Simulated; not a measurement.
Reactions of FH2InOS (`[OH][In]([F])[SH]`).

Calculated with an electronic-structure code (gas phase, PBE0-D4/def2-TZVP geometries, no zero-point term in ΔE). CCSD(T)/CBS is the MP2 limit (def2-TZVPP, def2-QZVPP) plus CCSD(T) − MP2 in def2-TZVPP, frozen cores. This one scheme is used for every species, atoms too. DFT in def2-TZVPP. No spin–orbit coupling; open shells (•) take unrestricted orbitals. Spin–orbit coupling would lower the free atoms: a little for F, O, S; strongly for In. Elements past krypton have def2 core potentials. Bonds to Br, In are less sure, by a few kJ/mol each and by 10 to 20 or more in all where they break to atoms, as the def2 sets lack core-valence functions. Scalar relativity is left out up to krypton. Each species was taken in one conformer, which may not be the lowest.

```json
{"reaction": "`[OH][In]([F])[SH]` + H–F → `[OH][In]([F])[F]` + H₂S", "CCSD(T)/CBS(def2) (kJ/mol)": "53"}
{"reaction": "`[OH][In]([F])[SH]` + CH₃OH → `C[O][In]([F])[SH]` + H₂O", "CCSD(T)/CBS(def2) (kJ/mol)": "3"}
{"reaction": "`[OH][In]([F])[SH]` → F• + 2 H• + In• + O• + S•", "CCSD(T)/CBS(def2) (kJ/mol)": "1839"}
{"reaction": "`[OH][In]([F])[SH]` + `CNC` → `C[N](C)[In]([OH])[F]` + H₂S", "CCSD(T)/CBS(def2) (kJ/mol)": "80"}
{"reaction": "`[OH][In]([F])[SH]` + H₂ → `[F][InH][SH]` + H₂O", "CCSD(T)/CBS(def2) (kJ/mol)": "0"}
{"reaction": "`[OH][In]([F])[SH]` → `[OH][In][F]`• + `[SH]`•", "CCSD(T)/CBS(def2) (kJ/mol)": "316"}
{"reaction": "`[OH][In]([F])[SH]` + `CC` → `C[CH2][In]([OH])[SH]` + H–F", "CCSD(T)/CBS(def2) (kJ/mol)": "72"}
{"reaction": "`[OH][In]([F])[SH]` + H₂ → `[OH][InH][F]` + H₂S", "CCSD(T)/CBS(def2) (kJ/mol)": "?"}
{"reaction": "`[OH][In]([F])[SH]` + HBr → `[OH][In]([F])[Br]` + H₂S", "CCSD(T)/CBS(def2) (kJ/mol)": "?"}
{"reaction": "`[OH][In]([F])[SH]` → F• + `[OH][In][SH]`•", "CCSD(T)/CBS(def2) (kJ/mol)": "?"}
```

Question: Fill in the missing values. (Best estimate.)

Answer: the program gave: `[OH][In]([F])[SH]` + H₂ → `[OH][InH][F]` + H₂S: +67.3 kJ/mol; `[OH][In]([F])[SH]` + HBr → `[OH][In]([F])[Br]` + H₂S: -34.6 kJ/mol; `[OH][In]([F])[SH]` → F• + `[OH][In][SH]`•: +475.6 kJ/mol.

Largest T1 diagnostic: 0.021, for `[OH][In][F]`•.

Wall times of runs on species here (2 to 13 atoms): PBE0-D4/def2-TZVPP single point (19 runs), 0.05 to 9.5 s each on 2 to 4 threads, plus one NVIDIA H100 GPU for 2 of the runs; CCSD(T)/def2-QZVPP single point (13 runs), 0.15 s to 4.8 min each on 2 threads, plus one NVIDIA H100 GPU for 5 of the runs; MP2/def2-QZVPP single point (6 runs), 4.8 to 14 s each on 2 to 4 threads, plus one NVIDIA H100 GPU for 2 of the runs; PBE0-D4/def2-TZVP vibrational analysis (14 runs), 0.15 s to 2 min each on 2 to 4 threads. They ran on various AMD EPYC, Arm Neoverse and Intel Xeon processors (where recorded). Some hosts and some GPUs were shared, and the program was a development build.
